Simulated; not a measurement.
An input meant for the cluster Te5Pb4 (charge 0, singlet).

```yaml
crystal:
  periodic: [false, false, false]
  atoms:
    - {symbol: Pb, position_ang: [1.406541, -2.074128, 1.110362]}
    - {symbol: Pb, position_ang: [-1.948598, 0.081318, 1.833115]}
    - {symbol: Pb, position_ang: [-0.943677, -1.354509, -2.107403]}
    - {symbol: Pb, position_ang: [2.281805, 1.771850, -0.061289]}
    - {symbol: Te, position_ang: [-0.078543, 3.159218, -1.166945]}
    - {symbol: Te, position_ang: [-1.548608, -2.694582, 0.586618]}
    - {symbol: Te, position_ang: [1.964468, -0.813596, -1.624972]}
    - {symbol: Te, position_ang: [0.934434, 0.653202, 2.421299]}
    - {symbol: Te, position_ang: [-2.067822, 1.271216, -0.990795]}
basis:
  gaussian: {orbitals: def2-mTZVPP}
hamiltonian: {xc: {name: PBE}}
scf: {max_iter: 3}
output: {forces: true}
```

```sh
$ dft run in.yaml --threads 4 --pin off --events-out ev --progress --plain --max-ram 6963MiB
```

Output, abridged:

```
Error: invalid value for `basis.gaussian`: such a run doesn't read scf.max_iter; remove what it names
```

In this input the input holds a key that doesn't belong there. The program refused the input.

The calculation behind this (9 atoms in its input) lasted 0.05 s of wall time on 4 threads of Intel Xeon at 2.7 GHz. The host was shared, and the program was a development build.
